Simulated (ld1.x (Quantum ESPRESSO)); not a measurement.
## Building the ultrasoft potential for Sn (Z = 50) (LDA (PZ), scalar-relativistic).

tin (Sn), ultrasoft, made with ld1.x (Quantum ESPRESSO) 7.5 (LDA (PZ), scalar-relativistic). Core [Kr] 4d10, reference 5s2 5p1.5 (charge +0.5). Waves: 5s (bound): rcut 1.65, rcutus 1.75 bohr; 5s channel at 0.65 Ry: rcut 1.65, rcutus 1.75 bohr; 5p (bound): rcut 2.05, rcutus 2.50 bohr; 5p channel at -0.05 Ry: rcut 2.05, rcutus 2.50 bohr. Local part: all-electron potential smoothed inside 2.40 bohr (lloc = -1). Core correction: a·sin(br)/r model core inside 1.65 bohr. Augmentation charge: PSQ, inside the norm-conserving radii.

All-electron outer shells of the reference configuration (LDA (PZ), scalar-relativistic, ld1.x):

```csv
shell,level (eV),outermost node (bohr),outermost maximum (bohr)
4d,-29.70,0.39,0.88
5s,-14.33,0.98,1.99
5p,-7.05,1.09,2.46
```

Does the generator finish with these settings?

No. ld1.x (Quantum ESPRESSO) 7.5 stopped with "chargeps: negative rho": the pseudo-density turned negative during the self-consistent test, most likely because a state had been found with a wrong node count and its wave set to zero before. Before that it printed "Warning: n=1, l=0 expected 0 nodes, found 1".

Time and hardware: the calculation behind this lasted 0.42 s of wall time on one thread (processor not recorded).
